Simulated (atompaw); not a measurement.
**Os: PAW (atompaw) pseudisation with PBE, scalar-relativistic reference atom.**

atompaw 4.2.0.5 was run on this input:

```
Os 76
GGA-PBE scalarrelativistic loggrid 2001 logderivrange -9 5 351
6 6 5 4 0 0
6 0 1
6 1 1
5 2 6
0 0 0
c
c
c
c
v
v
c
c
c
v
v
c
c
v
c
2
2.70 2.35 1.85 2.05
n
n
y
1.25
n
custom polynom vanderbiltortho sinc
bessel
1.70
2.70
1.30
1.90
2.70
2.70
PWSCFOUT
UPFDX 0.0125d0 UPFXMIN -7.d0 UPFZMESH 76.d0
END
```

Command:

```bash
atompaw < Os.input > Os.log
```

Resulting log (summary file):

```
Completed calculations for Os (AE)

 Exchange-correlation type: GGA, Perdew-Burke-Ernzerhof

 Radial integration grid is logarithmic
 r0 =   9.0108695E-05 h =   6.8482608E-03   n =      2001 rmax =   8.0000000E+01

 Scalar relativistic calculation

 AEatom converged in  37 iterations
   nz     =  76.00
   delta  =       2.143822744118E-14

 All Electron Orbital energies:
  n  l      occupancy      energy
  1  0      2.0000000E+00 -5.4302800E+03
  2  0      2.0000000E+00 -9.4582935E+02
  3  0      2.0000000E+00 -2.2020987E+02
  4  0      2.0000000E+00 -4.6576713E+01
  5  0      2.0000000E+00 -6.8613891E+00
  6  0      1.0000000E+00 -5.4102164E-01
  2  1      6.0000000E+00 -8.2349040E+02
  3  1      6.0000000E+00 -1.8429501E+02
  4  1      6.0000000E+00 -3.4799492E+01
  5  1      6.0000000E+00 -3.8698082E+00
  6  1      1.0000000E+00 -1.5569345E-01
  3  2      1.0000000E+01 -1.4420837E+02
  4  2      1.0000000E+01 -2.0186396E+01
  5  2      6.0000000E+00 -5.8190690E-01
  4  3      1.4000000E+01 -3.9518620E+00

 Total energy
   Total                    :   -34507.33550029097387

 ---
 Completed calculations for Os (SC)

 Exchange-correlation type: GGA, Perdew-Burke-Ernzerhof

 Radial integration grid is logarithmic
 r0 =   9.0108695E-05 h =   6.8482608E-03   n =      2001 rmax =   8.0000000E+01

 Scalar relativistic calculation

 SCatom converged in   6 iterations
   nz     =  76.00
   delta  =       1.040534014382E-15

 Valence Electron Orbital energies:
  n  l      occupancy      energy
   5  0      2.0000000E+00 -6.8613891E+00
   6  0      1.0000000E+00 -5.4102164E-01
   5  1      6.0000000E+00 -3.8698082E+00
   6  1      1.0000000E+00 -1.5569345E-01
   5  2      6.0000000E+00 -5.8190690E-01

 Total energy
   Total                    :   -34507.33550031159393
   Valence                  :     -832.25484066472450

 PAW parameters:
       lmax =            2
         rc =    2.7154392568017407
        irc =         1507
   rc_shape =    2.3516921180862398
    rc_vloc =    1.8504625078823373
    rc_core =    2.0506653025306285
   Vloc: truncated form - Vps(r)=A.sin(qr)/r for r<rc
   Projector type: polynomial pseudization + Vanderbilt ortho.
   Sinc^2 compensation charge shape zeroed at   2.3517E+00

 Number of basis functions     6
 No.   n  nodes  l      Energy         Cp coeff         Occ
  1    5    4    0   -0.6861389E+01 -0.3239135E+00  0.2000000E+01
  2    6    5    0   -0.5410216E+00  0.2478501E+01  0.1000000E+01
  3    5    3    1   -0.3869808E+01  0.9852736E+00  0.6000000E+01
  4    6    4    1   -0.1556935E+00  0.6525651E+02  0.1000000E+01
  5    5    2    2   -0.5819069E+00 -0.3193993E+00  0.6000000E+01
  6  999    3    2    0.1250000E+01 -0.1363740E+02  0.0000000E+00

 Eigenvalues of overlap operator (in the basis of projectors):
    1        2.77630387E-01
    2        7.41996219E-01
    3        2.78709318E+00
    4        1.59586906E+01
    5        8.12365845E+01
    6        6.45032176E+02

 Orbital leakage outside PAW augmentation regions
   orb  is_core?  %out_of_sphere
   1 0    T           0.00
   2 0    T           0.00
   3 0    T           0.00
   4 0    T           0.00
   5 0    F           0.03
   6 0    F          52.08
   2 1    T           0.00
   3 1    T           0.00
   4 1    T           0.00
   5 1    F           0.29
   6 1    F          84.59
   3 2    T           0.00
   4 2    T           0.00
   5 2    F          11.61
   4 3    T           0.00

 Summary of PAW energies
   Total valence energy     :   -832.25484412999003
   Smooth energy            :     29.81964324983607
   One center               :   -862.07448737982611
   Smooth kinetic           :     46.38418855856663
   Vloc energy              :     -2.89388274156712
   Smooth exch-corr         :    -17.61179868006631
   One-center xc            :   -658.55261086336668
```

The run took about 10 s on one core of a shared server CPU.
